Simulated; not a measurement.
Results of a calculation; reference values are marked as such.
Cm12+, 84 electrons, occupied as [Hg] 5f2 6p2.

Code: a radial shooting solver on a logarithmic mesh with Libxc functionals. Model: scalar-relativistic Kohn-Sham, PBE, spin-unpolarised, spherical densities, point nucleus.

Energy parts (eV):
part                       energy
total                  -848664.44
kinetic                1019865.69
electron-nucleus      -2150911.47
Hartree                 296045.98
exchange-correlation    -13664.63

Orbitals (lengths in bohr, moments of r in powers of bohr; r(max) is where P^2 peaks; r(90%) holds 90 % of the orbital's charge):
orbital  occ.  eigenvalue (eV)      <r^2>  r(90%)      <r>    r(max)
1s          2        -129190.2  0.0002308  0.0238  0.01277  0.007486
2s          2        -24724.77   0.003431  0.0840  0.05363   0.04511
2p          6        -20229.15   0.003149  0.0830  0.05065   0.03909
3s          2        -6483.736    0.02199   0.204   0.1385    0.1281
3p          6        -5249.597    0.02404   0.215   0.1439    0.1321
3d         10        -4255.448    0.02010   0.203   0.1312    0.1082
4s          2        -1845.907     0.1005   0.426   0.2984    0.2845
4p          6        -1443.567     0.1188   0.467   0.3235    0.3064
4d         10        -1065.308     0.1288   0.494   0.3347    0.3090
4f         14        -673.6489     0.1243   0.503   0.3267    0.2659
5s          2        -573.3383     0.4138   0.856   0.6088    0.5832
5p          6        -444.6149     0.5229   0.967   0.6834    0.6490
5d         10        -314.9253     0.6821    1.12   0.7775    0.7219
5f          2        -190.2378      1.055    1.42   0.9602    0.8476
6s          2        -229.7894      1.586    1.66    1.197     1.158
6p          2        -188.6219      2.057    1.89    1.362     1.319

The highest occupied level is 6p at -188.62 eV. For comparison, the ionisation energy in NIST's Atomic Spectra Database is 213 eV (theoretical). In exact Kohn-Sham theory the highest level is minus the ionisation energy, but local and semilocal functionals leave it too shallow, through self-interaction and a potential that decays too fast; potentials with the right tail come closer. The density falls to 0.001 e/bohr^3 at r = 2.53 bohr.

Beside tabulated values, note that spin-unpolarised runs miss the spin-polarisation part of the exchange energy of open shells, and scalar-relativistic runs lack spin-orbit coupling.

Time and hardware: the calculation behind this needed 0.23 s (wall time) on one thread (processor not recorded).
